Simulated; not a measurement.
Input (B97M-V/def2-TZVPD):

Input:
```yaml
crystal:
  periodic: [false, false, false]
  atoms:
    - {symbol: Bi, position_ang: [-0.00000000, 0.00000000, -0.00000000]}
    - {symbol: F, position_ang: [-1.76855758, -1.28239615, 0.00432289]}
    - {symbol: F, position_ang: [-0.22619998, 2.17255446, -0.03457102]}
    - {symbol: F, position_ang: [1.99475756, -0.89015832, 0.03024813]}
basis:
  gaussian:
    orbitals: def2-TZVPD
hamiltonian:
  xc: {name: B97M-V}
total_charge: -1
magnetization: {spin_polarized: true, initial_magnetization: 1}
output: {forces: true}
```

Output:

```
Functional definition: B97M-V
integrals: 0.09 GiB planned
964 factors; their error is unknown
mean field: 0.92 GiB planned
mean field evaluation 1: about -13994.7805 eV, gradient 1.5e1 eV
mean field evaluation 2: about -13989.8612 eV, gradient 4.1e1 eV
mean field evaluation 4: about -13995.9045 eV, gradient 8.1e-1 eV
mean field evaluation 8: about -13995.9052 eV, gradient 1.2e-1 eV
mean field evaluation 16: about -13995.9052 eV, gradient 4.4e-5 eV
mean field -13995.90521871 eV, -514.3400300224 hartree, gradient 4.4e-5 eV, S^2 0.752047; 0 other end points of the search recorded, 0 dependent functions left out
the calculation of the forces begins
reference -13995.90528674 eV, -514.3400325224 hartree; 26, 25 occupied and 150, 151 virtual orbitals, 964 factors
Total energy: -13995.90528674 eV, -514.3400325224 hartree
Atom 0 at    -0.000000     0.000000    -0.000000 Å, force     0.000050     0.000036    -0.000000 eV/Å
Atom 1 at    -1.768558    -1.282396     0.004323 Å, force     0.124934     0.090590    -0.000305 eV/Å
Atom 2 at    -0.226200     2.172554    -0.034571 Å, force     0.015963    -0.153503     0.002442 eV/Å
Atom 3 at     1.994758    -0.890158     0.030248 Å, force    -0.140947     0.062876    -0.002137 eV/Å
Dipole moment:     0.000002     0.000001    -0.000000 e Å
```
